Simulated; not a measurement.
## One elementary step

Start structure (GeH5Cl, closed shell), relaxed at PBE0-D4/def2-TZVP:

Ge1  (-0.744, 0.678, 0.196)
H2  (-0.040, -0.460, 0.961)
H3  (-1.410, 0.094, -1.054)
H4  (-1.797, 1.299, 1.120)
H5  (0.301, 1.726, -0.201)
H6  (1.432, -1.470, -0.062)
Cl7  (2.258, -1.867, -0.960)
(Å)

The step: GeH₄ + HCl → GeH₃Cl ([Cl][GeH3]) + H₂; bonds formed: Ge1–Cl7, H2–H6; bonds broken: Ge1–H2, H6–Cl7. Computed with an electronic-structure code (basis: def2-TZVPP and def2-QZVPP); correlated methods freeze the cores. Filled d shells of the heavier atoms are correlated. The def2 sets are not built for correlating such inner shells, so the correlated values are less sure here. Extrapolation: Hartree–Fock as exp(−7.88 √X), correlation as X^−2.97. Energies below are by CCSD(T) at an estimated basis limit (MP2 extrapolated from triple and quadruple zeta, plus CCSD(T) − MP2 in triple zeta).

**Question.** What are the electronic barrier and the energy of the step, from the start structure to the end structure? (An estimate is asked for; the value comes from the calculation.)

**Answer.** The calculation gives: Barrier 182.5 kJ/mol; step energy -46.7 kJ/mol (downhill); reverse barrier, their difference, 229.2 kJ/mol. Barrier and step energy count from the start structure, the reverse barrier from the end structure.

The saddle point: One imaginary mode of 961i cm⁻¹.
```
   pair  start (Å)  saddle (Å)  end (Å)
Ge1–Cl7       4.10        2.61     2.16
  H2–H6       2.06        0.89     0.75
 Ge1–H2       1.54        1.83     4.20
 H6–Cl7       1.28        1.76     3.08
```

Zero-point energy (harmonic, PBE0-D4): ZPE is 98.6 kJ/mol at the start and 98.2 kJ/mol at the saddle, so the barrier goes from 182.5 to 182.2 kJ/mol.

The T1 diagnostic stays at or below 0.012.

Labels in which every atom is bracketed show which atoms are joined, not bond orders.

For scale, one of the runs: CCSD(T)/def2-TZVPP, 160 basis functions, launched by `dft run in.yaml --threads 2 --pin off --events-out ev --progress --plain --max-ram 4352MiB`. Time: 22 s of wall clock on 2 CPU threads of an Arm Neoverse V2; the host was shared. Peak host memory: 1.1 GiB.
